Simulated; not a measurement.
Reaction (substitution at a C–O bond): `BOC([SiH3])[SiH3]` + H₂Te → `[SiH3]C([SiH3])[TeH]` + `BO`

Program: an electronic-structure code. Geometries: PBE0-D4/def2-TZVP. ΔE: electronic, gas phase. CCSD(T)/CBS is the MP2 limit (def2-TZVPP, def2-QZVPP) plus CCSD(T) − MP2 in def2-TZVPP, frozen cores. This one scheme is used for every species. Elements past krypton have def2 core potentials. For Te outer-core shells are correlated without core-valence functions, which leaves a few kJ/mol of doubt a bond. Each species was taken in one conformer, which may not be the lowest.

```json
{"species": "`BOC([SiH3])[SiH3]`", "CCSD(T)/CBS(def2) energy (Eh)": "-721.59521"}
{"species": "H₂Te", "CCSD(T)/CBS(def2) energy (Eh)": "-268.91024"}
{"species": "`[SiH3]C([SiH3])[TeH]`", "CCSD(T)/CBS(def2) energy (Eh)": "-888.73967"}
{"species": "`BO`", "CCSD(T)/CBS(def2) energy (Eh)": "-101.80414"}
```

(1) Work out ΔE.

Largest T1 diagnostic among the species: 0.014.

Results:

(1) ΔE = (-888.73967) + (-101.80414) − (-721.59521) − (-268.91024) = -0.03836 Eh = -100.7 kJ/mol.

In def2-TZVPP, CCSD(T) changes the Hartree–Fock value by −19.3 kJ/mol (the triples alone add −3.2 kJ/mol) and MP2 changes it by −36.5 kJ/mol. The D4 term adds −8.5 kJ/mol with B3LYP and −4.1 kJ/mol with PBE0; it sums over pairs of atoms, weighted by their polarisabilities, and B3LYP, whose exchange is more repulsive, gets the larger term. From PBE to PBE0 (25 % exact exchange), in def2-TZVPP and without D4, ΔE moves by −5.1 kJ/mol.

B3LYP here is the variant with VWN-RPA as its local correlation; programs differ in this.

Wall times of runs on species here (3 to 14 atoms): PBE0-D4/def2-TZVPP single point (4 runs), 0.25 to 5 s each on 2 to 4 threads; PBE0-D4/def2-TZVP relaxation (4 runs), 1.4 to 42 s each on 2 to 4 threads; CCSD(T)/def2-QZVPP single point (2 runs), 3 to 37 s each on 2 threads; CCSD(T)/def2-TZVPP single point (4 runs), 0.75 s to 17 min each on 2 to 4 threads. They ran on Arm Neoverse V1 or Arm Neoverse V2 (where recorded). Some hosts were shared with other jobs. The program was a development build.
